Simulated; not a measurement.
Results of a calculation; reference values are marked as such.
Md3+, configuration [Rn] 5f12 (the NIST ground configuration). Code: a radial shooting solver on a logarithmic mesh with Libxc functionals. Model: scalar-relativistic Kohn-Sham, BLYP, spin-polarised, spherical densities, finite nucleus; open shells are filled with parallel spins first (spin-orbit coupling, left out, can overturn this in heavy ions); Fermi nuclear charge, rms radius 5.89 fm (estimated from 0.836 A^(1/3) + 0.57 fm).

Radial electron density D(r) = 4 pi r^2 rho(r):

```
   r/bohr * D(r) (the largest magnitude, 203, reaches the edge; | marks zero)
 0.001383 |             *
 0.001845 |                  *
  0.00248 |                        *
 0.003308 |                              *
 0.004447 |                                    *
 0.005931 |                                       *
 0.007975 |                                        *
  0.01064 |                                     *
  0.01419 |                                  *
  0.01907 |                                     *
  0.02544 |                                              *
   0.0342 |                                                      *
  0.04562 |                                                   *
  0.06133 |                                           *
   0.0818 |                                               *
     0.11 |                                                     *
   0.1467 |                                        *
   0.1972 |                                   *
    0.263 |                                       *
   0.3536 |                         *
   0.4717 |              *
   0.6341 |             *
   0.8458 |         *
    1.137 |     *
    1.517 |  *
    2.039 |*
     2.72 *
    3.656 *
    4.877 *
```

D(r) has 5 maxima, at r = 0.00702, 0.0368, 0.105, 0.251, 0.558 bohr, and minima at 0.0148, 0.0649, 0.181, 0.519 bohr, inside which lie 1.81, 10.67, 30.17, 63.85 electrons.

Timing: the calculation behind this took 0.38 s of wall time on one thread (processor not recorded).
